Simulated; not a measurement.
Tuning the range parameter of LC-ωPBE so that −HOMO meets the ionisation energy; basis def2-SVP. System: ZrCp2(ox) (C₁₂H₁₀O₄Zr). Total charge 0; singlet. Geometry: PBE-D4/def2-SVP. The ionised state is a doublet.

Geometry of the singlet:

```xyz
27

Zr   -0.009    0.049   -0.008
C    -0.835   -2.011    1.226
C    -1.992   -1.323    0.758
C    -2.080   -0.080    1.459
C    -0.973    0.006    2.344
C    -0.189   -1.180    2.192
H    -0.497   -3.002    0.899
H    -2.701   -1.686    0.001
H    -2.849    0.688    1.309
H    -0.734    0.854    2.997
H     0.730   -1.421    2.743
C     1.855   -1.569   -0.579
C     2.400   -0.262   -0.738
C     1.729    0.368   -1.828
C     0.773   -0.550   -2.348
C     0.841   -1.746   -1.574
H     2.164   -2.311    0.168
H     3.181    0.195   -0.116
H     1.899    1.392   -2.182
H     0.080   -0.353   -3.175
H     0.238   -2.650   -1.730
O    -1.210    1.357   -1.023
C    -1.086    2.684   -0.841
O    -1.729    3.543   -1.393
C     0.045    3.005    0.219
O     0.319    4.129    0.563
O     0.628    1.876    0.657
```

In the def2 sets Zr takes a core potential; there is no spin–orbit coupling.

| ω (1/bohr) | HOMO (eV) | LUMO (eV) | vertical IE (eV) | HOMO + IE (eV) |
| --- | --- | --- | --- | --- |
| 0.1 | -7.16 | -1.86 | 8.39 | 1.23 |
| 0.15 | -7.76 | -1.37 | 8.59 | 0.83 |
| 0.2 | -8.28 | -1.01 | 8.81 | 0.53 |
| 0.3 | -9.17 | -0.55 | 9.25 | 0.08 |

Problem. Where does the tuning condition hold?

Solution. Not within the range that was run.

Cost: 8 timed runs behind this (inputs of 27 atoms) took 2.5 to 8.1 s of wall time each (median 4.5 s), on one NVIDIA H100 GPU, with 2 threads of AMD EPYC 7R13. Launch command: `dft run in.yaml --threads 2 --pin off --events-out ev --progress --plain --max-ram 22528MiB --backend cuda --devices 0, --max-vram 18GiB`. The hosts and some GPUs were shared, so the times are rough. The program was a development build.
